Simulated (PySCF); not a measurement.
Geometry (Å), atoms numbered from 1 in this order:
```xyz
38

Ga   -0.2693    0.2057   -0.8778
N    -0.2577    0.1949    1.2976
C     0.3012   -0.8471    2.1937
C     0.1319   -0.4065    3.6487
C    -0.4557   -2.1468    1.9454
C     1.7794   -1.0180    1.8638
H     0.1920    1.0901    1.5014
H    -1.2450    0.3382    1.5210
H     0.6602    0.5416    3.8398
H     0.5409   -1.1615    4.3366
H    -0.9316   -0.2652    3.9005
H    -1.5338   -2.0229    2.1370
H    -0.3332   -2.4835    0.9072
H    -0.0846   -2.9351    2.6160
H     1.9161   -1.3518    0.8264
H     2.3278   -0.0709    1.9893
H     2.2334   -1.7621    2.5340
C     1.6691    0.3445   -1.3795
C     1.8491    0.9441   -2.7737
H     2.1492   -0.6493   -1.3393
H     2.2057    0.9649   -0.6383
H     2.9088    1.0409   -3.0690
H     1.3587    0.3305   -3.5481
H     1.4039    1.9506   -2.8454
C    -1.2531    1.9559   -1.0130
C    -0.5480    3.1503   -0.3754
H    -2.2799    1.8587   -0.6142
H    -1.3916    2.1516   -2.0919
H    -1.0695    4.1092   -0.5443
H    -0.4553    3.0502    0.7224
H     0.4777    3.2717   -0.7624
C    -1.3080   -1.4221   -1.4126
C    -1.8827   -1.2870   -2.8223
H    -2.1279   -1.5997   -0.6938
H    -0.6611   -2.3164   -1.3609
H    -2.4614   -2.1727   -3.1390
H    -2.5560   -0.4177   -2.9050
H    -1.0894   -1.1420   -3.5749
```

Geometry: PBE0-D3(BJ)/def2-SVP; GIAO shifts from PySCF, gas phase, non-relativistic, averaged over equivalent atoms.

At PBE/pcSseg-1 (pcSseg-2 on Ga) (380 basis functions):
```json
{"atoms": "Ga1", "δ (ppm)": "446.5"}
{"atoms": "N2", "δ (ppm)": "95.5"}
{"atoms": "C3", "δ (ppm)": "52.9"}
{"atoms": "C4/C5/C6", "δ (ppm)": "33.0"}
{"atoms": "C19/C26/C33", "δ (ppm)": "14.1"}
{"atoms": "C18/C25/C32", "δ (ppm)": "8.0"}
{"atoms": "H7/H8", "δ (ppm)": "1.63"}
{"atoms": "H22/H23/H24/H29/H30/H31/H36/H37/H38", "δ (ppm)": "1.18"}
{"atoms": "H9/H10/H11/H12/H13/H14/H15/H16/H17", "δ (ppm)": "1.14"}
{"atoms": "H20/H21/H27/H28/H34/H35", "δ (ppm)": "0.33"}
```

References, each an isolated molecule treated in the same way: 71Ga (σref 1747.17) vs [Ga(H2O)6]3+; 15N (σref 265.06) against NH3; 13C (σref 180.03), 1H (σref 31.20) against TMS.

Estimate the result of repeating the calculation with PBE0/pcSseg-1 (pcSseg-2 on Ga).

Results:


```tsv
atoms	δ at PBE0/pcSseg-1 (pcSseg-2 on Ga)	change
Ga1	443.2	-3.3
N2	86.5	-9.0
C3	49.9	-3.0
C4/C5/C6	32.3	-0.7
C19/C26/C33	13.3	-0.8
C18/C25/C32	5.2	-2.8
H7/H8	1.50	-0.13
H22/H23/H24/H29/H30/H31/H36/H37/H38	1.11	-0.07
H9/H10/H11/H12/H13/H14/H15/H16/H17	1.11	-0.03
H20/H21/H27/H28/H34/H35	0.13	-0.20
```

δ = σ(ref) − σ, references computed at the same level: 71Ga (σref 1817.03) against [Ga(H2O)6]3+; 15N (σref 265.67) vs NH3; 13C (σref 184.41), 1H (σref 31.27) against TMS.

The largest change is at N2 (nitrogen bonded to C, Ga, 2 H). Cost: 380 basis functions. The order of the carbon signals is the same at both levels.

Relativistic effects, spin–orbit coupling among them, are left out; they matter for Ga and for the light atoms bonded to it. Experimental scales use liquid or dissolved standards, which lie at an offset from isolated NH3 (liquid NH3: subtract about 20 ppm).

Wall times with 38 atoms in the input: PBE/pcSseg-1 Ga:pcSseg-2 NMR shielding, 3.2 min; PBE0/pcSseg-1 Ga:pcSseg-2 NMR shielding, 4.1 min. They ran on 2 threads of Intel Xeon at 2.7 GHz. The times give a sense of scale, and aren't a controlled comparison. The hosts were shared with other jobs, which can slow a run.
